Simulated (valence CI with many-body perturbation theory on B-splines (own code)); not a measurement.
The numbers below are computed, except where a source is named.
From CI to CI+MBPT in Og⁴⁷⁺

Method: valence CI with perturbative core correlation (CI+MBPT): three valence electrons over a frozen Dirac-Fock core [Xe] 4f14, radial functions for each j: 9 s, 9 p, 10 d, 8 f, 5 g, 3 h, 1 i, with the one-electron correlation potential Σ1, the two-electron term Σ2, the three-electron term Σ3, Breit, model QED; selected CI, second order for the rest (own B-spline code, finite nucleus).

The last digits are not significant, and no measured levels were compared; by estimate large intervals hold to a few tenths of a per cent, small ones and those within an open d or f shell to about a per cent. The list stops below the first excitations out of the core. Only levels of the ground parity were solved; by the run's estimate the other parity begins above the list, which can be wrong where configurations are misplaced. The start configuration was taken from a lighter ion of the sequence.

Each rung adds one term. CI alone is the Dirac-Coulomb CI over the frozen core; QED comes last and gives the full result, which names the levels. Energies are above (5d3/2^3) J=3/2 on the same rung, in cm⁻¹.

Levels are named by their leading jj configuration (3d3/2^4 stands for four electrons in 3d with j = 3/2), which in mixed levels can hold well under half, so a name can repeat and another be missing. Letters in brackets count levels of one name in rising energy.

```
                    Level  CI alone     + Σ1     + Σ2     + Σ3  + Breit     Full
(5d3/2^2 5d5/2) J=5/2 [a]    428373   431187   432225   432274   426530   427395
    (5d3/2^2 5d5/2) J=3/2    442943   445750   446392   446602   441013   441877
    (5d3/2^2 5d5/2) J=9/2    461778   464611   463588   463628   457218   458083
    (5d3/2^2 5d5/2) J=1/2    459578   462390   462847   463006   457336   458200
    (5d3/2^2 5d5/2) J=7/2    462342   465179   464771   464633   458445   459313
(5d3/2^2 5d5/2) J=5/2 [b]    530880   533721   532455   532108   526457   527329
(5d3/2 5d5/2^2) J=7/2 [a]    881876   887493   889647   889689   878165   879896
    (5d3/2 5d5/2^2) J=9/2    899803   905442   906508   906574   894642   896376
(5d3/2 5d5/2^2) J=3/2 [a]    907970   913586   916295   916223   905045   906777
    (5d3/2 5d5/2^2) J=1/2    916961   922585   924986   925003   913731   915465
(5d3/2 5d5/2^2) J=5/2 [a]    918960   924570   925607   925329   914043   915772
   (5d3/2 5d5/2^2) J=11/2    929044   934695   934050   933989   921691   923425
(5d3/2 5d5/2^2) J=7/2 [b]    950178   955814   955815   955513   943804   945536
(5d3/2 5d5/2^2) J=5/2 [b]    950653   956301   956932   956566   945072   946809
(5d3/2 5d5/2^2) J=3/2 [b]   1006360  1011990  1013950  1013330  1002240  1003980
```

**Question.** How does the ionisation energy move along the ladder, and which term matters most?

**Answer.** CI alone 1930.0, + Σ1 1932.9, + Σ2 1934.4, + Σ3 1934.4, + Breit 1932.5, + QED 1932.6 eV. The largest step is Σ1, 2.9 eV.

The calculation behind this took 74 s on one thread of AMD EPYC 7R43 (Zen 3). The host was shared, so the time is rough.
